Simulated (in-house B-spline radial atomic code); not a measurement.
Whole-atom quantities along the 13-electron series, configuration [Ne] 3s2 3p1. Computed with a B-spline radial code for spherical atoms: non-relativistic Hartree-Fock, average of the configuration, point nuclei.

For ions that NIST doesn't list, the configuration is carried over from the isoelectronic series.

This level leaves out relativity, spin-orbit splitting included, which matters for heavy ions.

```
   ion    Z  E/Z² (Eh)  Σ<r²> (bohr²)  n(0)/Z³ (bohr⁻³)  Lamb diamagnetic shielding (ppm)  repulsion over attraction
 Bh94+  107    -2.0602        0.08463           0.72443                           8023.83                   0.024668
 Hs95+  108          ?              ?                 ?                                 ?                          ?
 Mt96+  109          ?              ?                 ?                                 ?                          ?
 Ds97+  110    -2.0631       0.079816           0.72484                           8254.59                   0.024007
 Rg98+  111     -2.064       0.078302           0.72497                            8331.5                   0.023794
 Cn99+  112          ?              ?                 ?                                 ?                          ?
Fl101+  114    -2.0666       0.074011           0.72535                           8562.26                   0.023178
Mc102+  115    -2.0675       0.072659           0.72547                           8639.18                    0.02298
Lv103+  116    -2.0683       0.071343           0.72559                            8716.1                   0.022785
Ts104+  117    -2.0691       0.070063           0.72571                           8793.02                   0.022593
Og105+  118    -2.0699       0.068817           0.72583                           8869.94                   0.022405
```

Problem. Fill in the row of Hs95+.

Solution. E/Z² (Eh): -2.0612; Σ<r²> (bohr²): 0.082978; n(0)/Z³ (bohr⁻³): 0.72457; Lamb diamagnetic shielding (ppm): 8100.75; repulsion over attraction: 0.024444.

Problem. Fill in the row of Mt96+.

Solution. E/Z² (Eh): -2.0621; Σ<r²> (bohr²): 0.081374; n(0)/Z³ (bohr⁻³): 0.72471; Lamb diamagnetic shielding (ppm): 8177.67; repulsion over attraction: 0.024223.

Problem. Fill in the row of Cn99+.

Solution. E/Z² (Eh): -2.0649; Σ<r²> (bohr²): 0.076831; n(0)/Z³ (bohr⁻³): 0.7251; Lamb diamagnetic shielding (ppm): 8408.42; repulsion over attraction: 0.023585.

Problem. With what power of Z does the column «Σ<r²> (bohr²)» change over this range?

Solution. A fit of the logarithm of its size against log Z from Z = 107 to 118 has slope -2.11. Unscreened non-relativistic hydrogenic orbitals would give -2.

Run times: 11 timed runs behind this needed 0.03 to 0.05 s of wall time each (median 0.04 s), on one thread (processor not recorded).
